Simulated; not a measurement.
Relaxation of CH$_{4}$FNSSi (9 atoms, charge 0, multiplicity 1), to a largest force component of 0.02 eV/Å in at most 50 steps.

Method: RKS PBE-D4/def2-SVP.

```xyz
9
Properties=species:S:1:pos:R:3
F -0.518 1.689 0.803
C 0.177 1.138 -0.163
N 0.815 -0.091 0.292
Si -0.449 -1.094 0.231
S -0.828 0.185 -1.401
H 0.869 1.868 -0.635
H 1.500 -0.431 -0.412
H 1.160 -0.511 1.179
H -1.414 -0.863 1.429
```

Q: Where does it end, and by what steps?

A: The run converged. After 10 steps the energy has fallen by 3.340 eV; Si4 moved furthest, 0.54 Å. The start is strongly strained (largest force component 10 eV/Å).

| step | energy less start (eV) | largest force component (eV/Å) | accepted |
| --- | --- | --- | --- |
| 0 | 0.0000 | 9.999 | yes |
| 1 | -1.9494 | 4.714 | yes |
| 2 | -2.9553 | 1.780 | yes |
| 3 | -3.1760 | 1.514 | yes |
| 4 | -3.3240 | 0.405 | yes |
| 5 | -3.3254 | 0.312 | yes |
| 6 | -3.3361 | 0.155 | yes |
| 7 | -3.3376 | 0.141 | yes |
| 8 | -3.3395 | 0.052 | yes |
| 9 | -3.3397 | 0.021 | yes |
| 10 | -3.3397 | 0.015 | yes |

```xyz
9
Properties=species:S:1:pos:R:3
F -0.327 1.706 0.905
C 0.172 1.048 -0.201
N 0.863 -0.167 0.331
Si -0.716 -1.504 0.007
S -1.067 0.375 -1.326
H 0.878 1.750 -0.703
H 1.669 -0.417 -0.259
H 1.201 -0.004 1.295
H -1.362 -0.896 1.275
```

Whether the end is a true minimum wasn't checked by a vibrational analysis.

The run took 8.4 s on 2 threads of AMD EPYC 9R45 96-Core Processor (Zen 5), on a shared host, peak memory 0.2 GiB.
